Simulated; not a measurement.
## Redistribution: C5H6F2 + C4H8O → C5H7F + C4H7FO

Species: C5H6F2 `FC1=CCCC1F`, singlet; C4H8O (tetrahydrofuran) `C1CCOC1`, singlet; C5H7F `FC1=CCCC1`, singlet; C4H7FO `FC1CCOC1`, singlet. The partners trade F for H; both sit on C, so the bond types are kept.

Shapes, held fixed at every level: PBE0-D4/def2-TZVP. Flexible molecules stand in one conformer, not always the lowest. Programs: an electronic-structure code. The zero-point and thermal change to 298 K, harmonic and unscaled (PBE0-D4/def2-TZVP), is -0.4 kJ/mol.

Q: Estimate ΔH(298 K) of this reaction.

A: The highest level, CCSD(T)/CBS estimate, gives ΔH(298 K) = -7.8 kJ/mol; the levels span -10.5 to -6.8. The column of differences is taken from that level and isn't an error. No measured value is set beside it here. The CBS estimate extrapolates MP2 from def2-TZVPP and def2-QZVPP and adds CCSD(T) − MP2 in the triple-zeta set, cores frozen.

```tsv
level	kind	ΔH(298 K) (kJ/mol)	less CCSD(T)/CBS estimate
HF/def2-TZVPP	Hartree–Fock	-9.0	-1.2
SPW92/def2-TZVPP	LDA	-8.4	-0.6
B3LYP-D4/def2-TZVPP	global hybrid	-6.8	+1.0
r2SCAN0-D4/def2-TZVPP	global hybrid	-8.7	-0.9
wB97X-V/def2-TZVPP	range-separated hybrid	-8.5	-0.7
CCSD/def2-SVP	coupled cluster or CI	-10.5	-2.7
CCSD(T)/def2-TZVPP	coupled cluster or CI	-8.1	-0.3
CCSD(T)/CBS estimate	coupled cluster or CI	-7.8	0.0
```

Time and hardware: 28 of the runs behind this (inputs of 13 atoms) took 1.4 s to 23 min of wall time each (median 8.8 s), on 4 threads of various AMD EPYC and Arm Neoverse processors. The hosts were shared with other jobs. The program was a development build.
